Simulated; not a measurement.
Values are calculated unless marked as measured or tabulated.
Initial-state core-level shifts of the curium ion Cm+ when its valence configuration changes from [Rn] 5f7 7s2. Level of theory: Dirac Kohn-Sham, PBE, spin-unpolarised, spherical densities, point nucleus; open shells fill j = l - 1/2 first (a radial shooting solver on a logarithmic mesh with Libxc functionals). Shifts are changes of the shell-averaged eigenvalues in eV (positive: less bound).

valence                   3s       4d       5s       5d
5f7 7s1 7p1           -1.041   -1.043   -1.043   -1.045
5f7.5 7s1.5           +3.302   +3.285   +3.261   +3.120
5f7.5 7s1 7p0.5       +2.773   +2.754   +2.730   +2.587
5f7 6d1 7s1           +1.499   +1.497   +1.500   +1.534
5f5 6d2 7s1 7p1      -12.636  -12.453  -12.171  -11.243
5f6 6d2 7p1           -4.834   -4.784   -4.695   -4.275
5f8 7s1               +6.325   +6.300   +6.269   +6.015
5f5 6d2 7s2          -11.635  -11.450  -11.169  -10.246
5f6 6d1.5 7s0.5 7p1   -5.655   -5.602   -5.511   -5.104

Run times: 10 timed runs behind this needed 0.3 to 0.35 s of wall time each (median 0.33 s), on one thread (processor not recorded).
